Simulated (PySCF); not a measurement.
Predicted microwave data (PBE0-D3(BJ)/def2-SVP geometry optimisation, gas phase in PySCF 2.14.0) for one isomer of C3H5ClOSi:

```
Rotational constants : A = 5560, B = 1160, C = 1136 MHz
Dipole components    : |μa| = 0.93 D, |μb| = 1.80 D, |μc| = 0.10 D
Inertial defect      : -81.66 u·Å²
κ                    : -0.99
```

Question: Which candidate fits, each taken in the one conformer that was computed?
A. `[CH2:1]=[C:2]([CH:3]=[O:4])[SiH2:5][Cl:6]` with C1–C2–C3–O4 179°, C1–C2–Si5–Cl6 1°
B. `[OH:1][Si@H:2]1[CH2:3][CH:4]=[C:5]1[Cl:6]` with H–O1–Si2–C3 -51°
C. `[O:1]=[C:2]([Cl:3])/[CH:4]=[CH:5]/[SiH3:6]` with O1–C2–C4–C5 -1°
D. `[O:1]=[CH:2][Si@@H:3]1[CH2:4][C@H:5]1[Cl:6]` with O1–C2–Si3–C4 25°

Answer: D. It is O=C[Si@@H]1C[C@H]1Cl, a near-prolate asymmetric top, point group C1. The candidates at the same level (rigid rotor, commonest isotopes):

| SMILES | A (MHz) | B (MHz) | C (MHz) | μa (D) | μb (D) | μc (D) | Δ (u·Å²) | point group | rotor |
| --- | --- | --- | --- | --- | --- | --- | --- | --- | --- |
| C=C(C=O)[SiH2]Cl | 4845 | 1328 | 1056 | 0.34 | 2.46 | 0.01 | -6.09 | – | asymmetric top |
| O=C(Cl)/C=C/[SiH3] | 6476 | 871.4 | 775.0 | 2.52 | 1.11 | 0.00 | -5.94 | Cs | near-prolate asymmetric top |
| O=C[Si@@H]1C[C@H]1Cl | 5560 | 1160 | 1136 | 0.93 | 1.80 | 0.10 | -81.66 | C1 | near-prolate asymmetric top |
| O[Si@H]1CC=C1Cl | 3847 | 1591 | 1209 | 0.90 | 1.29 | 1.29 | -31.04 | C1 | asymmetric top |

`O[Si@H]1CC=C1Cl` has B 37 % too high; `C=C(C=O)[SiH2]Cl` has B 15 % too high; `O=C(Cl)/C=C/[SiH3]` has C 32 % too low. No structure here is proved a minimum.

Time and hardware: 4 timed runs behind this (PBE0-D3(BJ)/def2-SVP geometry optimisation; inputs of 11 atoms) needed 22 to 42 s of wall time each, on one thread of Arm Neoverse V1 or Intel Xeon 6975P-C. The hosts were shared with other jobs, which can slow a run.
